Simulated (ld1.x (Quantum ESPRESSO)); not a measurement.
# Pseudopotential generation for silicon (Si): TM, PBE, scalar-relativistic.

Si (Z = 14), norm-conserving Troullier–Martins (Kleinman–Bylander form), made with ld1.x (Quantum ESPRESSO) 7.5 (PBE, scalar-relativistic). Core [Ne], reference 3s2 3p2. Waves: 3p (bound): rc 2.35 bohr; 3d channel at 0.1 Ry: rc 1.76 bohr; 3s (bound): rc 1.85 bohr. Local part: the s channel. Core correction: none.

All-electron outer shells of the reference configuration (PBE, scalar-relativistic, ld1.x):

| shell | level (eV) | outermost node (bohr) | outermost maximum (bohr) |
| --- | --- | --- | --- |
| 2s | -139.50 | 0.15 | 0.45 |
| 2p | -95.56 | – | 0.39 |
| 3s | -10.81 | 0.72 | 1.80 |
| 3p | -4.08 | 0.72 | 2.17 |

Calculated quality:

| Quantity | Value |
| --- | --- |
| Cutoffs needed | 15 Ry and 35 Ry (the cutoffs (Ry, on a coarse ladder) from which the occupation-weighted sum of valence levels, in a spherical-Bessel basis at the reference potential, stays within 10 and 1 mRy of its value at 400 Ry) |
| Ghost test | no extra level below or beside the all-electron valence levels (p, d, s, f tested) (spherical-Bessel basis up to 400 Ry, 20 bohr box) |
| Largest excitation error | +73 meV (all-electron minus pseudo) for 3s1 3p0, out of 7 test configurations |

Generation and tests took about 1 s on one core of a shared server CPU.
